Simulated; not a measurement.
Start from `[NH2][V](=[O])([OH])[OH]` and change one atom or group to get `[CH3][V](=[O])([OH])[OH]`.

PBE0-D4/def2-TZVP geometries, multiplicity 1. Each molecule was computed in one conformer, which needn't be the lowest.

Scalar relativity is left out up to krypton.

| property | `[NH2][V](=[O])([OH])[OH]` |
| --- | --- |
| HOMO energy (PBE0/def2-TZVPP) / eV | -8.17 |
| zero-point energy (PBE0-D4/def2-TZVP) / kJ/mol | 146.0 |
| HOMO energy (B3LYP/def2-TZVPP) / eV | -7.94 |
| HOMO–LUMO gap (PBE0/def2-TZVPP) / eV | 6.04 |
| HOMO energy (PBE/def2-TZVPP) / eV | -6.73 |
| HOMO–LUMO gap (B3LYP/def2-TZVPP) / eV | 5.52 |

(1) Give the same properties after the change, and the shifts. (Estimate.)

Results:

(1) The calculation gave: 
```
                                      property  `[CH3][V](=[O])([OH])[OH]`  shift
            HOMO energy (PBE0/def2-TZVPP) / eV                       -8.57  -0.40
zero-point energy (PBE0-D4/def2-TZVP) / kJ/mol                       172.2   26.2
           HOMO energy (B3LYP/def2-TZVPP) / eV                       -8.33  -0.39
          HOMO–LUMO gap (PBE0/def2-TZVPP) / eV                        6.12   0.08
             HOMO energy (PBE/def2-TZVPP) / eV                       -7.06  -0.33
         HOMO–LUMO gap (B3LYP/def2-TZVPP) / eV                        5.56   0.04
```

With PBE0 the HOMO falls by 0.40 eV and the LUMO falls by 0.32 eV, so the gap widens by about 0.08 eV. PBE moves the HOMO by -0.33 eV and ωB97M-V by -0.45 eV. The zero-point energy changes by 26.2 kJ/mol with +3 modes.

B3LYP here is the variant with VWN-RPA as its local correlation; programs differ in this.

Wall-clock times of runs on species here (9 to 10 atoms): PBE0-D4/def2-TZVPP single point (2 runs), 1.7 to 5.5 s each; B97M-V/def2-TZVPP single point (2 runs), 4.1 to 9.5 s each; wB97M-V/def2-TZVPP single point (2 runs), 6 to 17 s each; PBE0-D4/def2-TZVP relaxation (2 runs), 12 to 52 s each; PBE0-D4/def2-TZVP vibrational analysis (2 runs), 66 s to 2.9 min each. They ran on 4 threads of AMD EPYC 9R45 or Intel Xeon Platinum 8259CL. The hosts were shared, and the program was a development build.
